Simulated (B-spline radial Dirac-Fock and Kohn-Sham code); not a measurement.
Level of theory: Dirac-Fock energy differences between relaxed states, corrected for Breit and QED terms; a radial atomic solver. The model has no electron correlation.

Q: Identify the element and charge state from the binding energies below (tabulated ground configuration; the least bound level is included).

| level | binding energy (eV) |
| --- | --- |
| M3 | 4450.7 |
| M5 | 3694.7 |
| N4 | 924.5 |
| N6 | 530.2 |
| O3 | 341.0 |
| O4 | 237.8 |
| P2,3 | 134.4 |

A: U⁹⁺: Z = 92 with 83 electrons, [Xe] 4f14 5d10 6s2 6p3.

Q: An atom or ion in its tabulated ground configuration has these computed binding energies (the last is its least bound level). Which is it?

```
level  binding energy (eV)
   L1              32449.1
   L2              31535.7
   L3              25725.3
   M2              11388.8
   M3               9943.2
   M4               9357.4
   N1               5859.9
```

A: Fm⁷¹⁺: Z = 100 with 29 electrons, [Ar] 3d10 4s1.

Q: An atom or ion in its tabulated ground configuration has these computed binding energies (the last is its least bound level). Which is it?

```tsv
level	binding energy (eV)
K	158211.2
L1	39529.6
L2,3	34695.9
```

A: Md⁹⁴⁺: Z = 101 with 7 electrons, [He] 2s2 2p3. The hydrogen-like estimate √(E/Ry) = 107.8 for the K level lies 6.8 above Z (screening lowers it, relativity raises it); the outermost level, at 34695.9 eV, points to the charge.

Q: An atom or ion in its tabulated ground configuration has these computed binding energies (the last is its least bound level). Which is it?

```
level  binding energy (eV)
   1s              91466.3
   2s              20985.7
2p1/2              20396.7
2p3/2              18299.1
   3s               8461.8
   3p               7897.2
```

A: Tl⁶⁷⁺: Z = 81 with 14 electrons, [Ne] 3s2 3p2. The hydrogen-like estimate √(E/Ry) = 82.0 for the K level lies 1.0 above Z (screening lowers it, relativity raises it); the outermost level, at 7897.2 eV, points to the charge.

Q: An atom or ion in its tabulated ground configuration has these computed binding energies (the last is its least bound level). Which is it?

```
level  binding energy (eV)
   L2              25920.8
   M5               4427.9
   N6                621.3
   P1                112.6
   P2                84.90
   P3                68.29
 O6,7                55.80
```

A: Es⁴⁺: Z = 99 with 95 electrons, [Rn] 5f9.
